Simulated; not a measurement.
Spin states of tetraantimony, started from a rough parent molecule geometry. Each multiplicity (1, 3, 5) was relaxed separately from this start (or a copy with other small noise):

```xyz
4

Sb     1.6123    -0.1636    -0.5302
Sb    -0.9466    -1.2295    -0.6592
Sb    -0.0814    -0.1127     1.7291
Sb    -0.5843     1.5058    -0.5397
```

Charge 0. Energies are electronic, without zero-point terms. Only these multiplicities were tried. The multiplicity alone is fixed; the spatial state is the one that the search reached.

Q: Which multiplicity is lowest with PBE0/def2-TZVP with def2 ECPs (unrestricted), and by how much?

A: Singlet < triplet < quintet. The singlet lies lowest; the triplet follows 32.5 kcal/mol above it.

```json
[
 {"state": "singlet", "ΔE (kcal/mol)": "0.0", "<S²>": "0.00", "point group": "Td", "bonding": "same bonds", "Hessian": "minimum"},
 {"state": "triplet", "ΔE (kcal/mol)": "32.5", "<S²>": "2.02", "point group": "C2v", "bonding": "[Sb]1[Sb]2[Sb][Sb]12", "Hessian": "minimum"},
 {"state": "quintet", "ΔE (kcal/mol)": "66.8", "<S²>": "6.03", "point group": "Cs", "bonding": "[Sb][Sb]1[Sb][Sb]1", "Hessian": "minimum"}
]
```

- singlet: Bonds (Å): Sb1–Sb2 2.812, Sb1–Sb3 2.812, Sb1–Sb4 2.812, Sb2–Sb3 2.812, Sb2–Sb4 2.812, Sb3–Sb4 2.812; angles (°): Sb2–Sb1–Sb3 60.0, Sb2–Sb1–Sb4 60.0, Sb3–Sb1–Sb4 60.0, Sb1–Sb2–Sb3 60.0, Sb1–Sb2–Sb4 60.0, Sb3–Sb2–Sb4 60.0, Sb1–Sb3–Sb2 60.0, Sb1–Sb3–Sb4 60.0 (the first ones only).
- triplet: Distances (Å): Sb1–Sb2 2.803, Sb1–Sb3 2.855, Sb1–Sb4 2.803, Sb2–Sb3 2.803, Sb3–Sb4 2.803; angles (°): Sb2–Sb1–Sb3 59.4, Sb2–Sb1–Sb4 85.3, Sb3–Sb1–Sb4 59.4, Sb1–Sb2–Sb3 61.2, Sb1–Sb3–Sb2 59.4, Sb1–Sb3–Sb4 59.4, Sb2–Sb3–Sb4 85.3, Sb1–Sb4–Sb3 61.2.
- quintet: Bond lengths (Å): Sb1–Sb2 2.787, Sb1–Sb3 2.799, Sb1–Sb4 2.787, Sb2–Sb4 2.848; angles (°): Sb2–Sb1–Sb3 100.9, Sb2–Sb1–Sb4 61.5, Sb3–Sb1–Sb4 100.9, Sb1–Sb2–Sb4 59.3, Sb1–Sb4–Sb2 59.3.

Spin–orbit coupling is left out, which matters for heavy atoms.
